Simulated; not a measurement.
Reaction (redistribution): `F[Si@H]1C[Si@@H]1[SeH]` + `BNC` → `[SeH][SiH]1C[SiH2]1` + `CNBF`

Computed with an electronic-structure code on PBE0-D4/def2-TZVP structures; ΔE is electronic, products minus reactants. CCSD(T)/CBS is the MP2 limit (def2-TZVPP, def2-QZVPP) plus CCSD(T) − MP2 in def2-TZVPP, frozen cores. This one scheme is used for every species. For Se outer-core shells are correlated without core-valence functions, which leaves a few kJ/mol of doubt a bond. Scalar relativity is left out up to krypton. One conformer a species, not always the lowest.

```json
{"species": "`F[Si@H]1C[Si@@H]1[SeH]`", "CCSD(T)/CBS(def2) energy (Eh)": "-3119.76756"}
{"species": "`BNC`", "CCSD(T)/CBS(def2) energy (Eh)": "-121.18426"}
{"species": "`[SeH][SiH]1C[SiH2]1`", "CCSD(T)/CBS(def2) energy (Eh)": "-3020.51149"}
{"species": "`CNBF`", "CCSD(T)/CBS(def2) energy (Eh)": "-220.44549"}
```

**Question.** Work out ΔE.

**Answer.** ΔE = (-3020.51149) + (-220.44549) − (-3119.76756) − (-121.18426) = -0.00516 Eh = -13.5 kJ/mol.

Largest T1 diagnostic among the species: 0.012.

Wall times of runs on species here (9 to 10 atoms): PBE0-D4/def2-TZVPP single point (4 runs), 0.85 to 4.2 s each; PBE0-D4/def2-TZVP vibrational analysis (3 runs), 28 s to 1.8 min each. They ran on 2 to 4 threads of various AMD EPYC and Arm Neoverse processors. The hosts were shared, so the times are rough. The program was a development build.
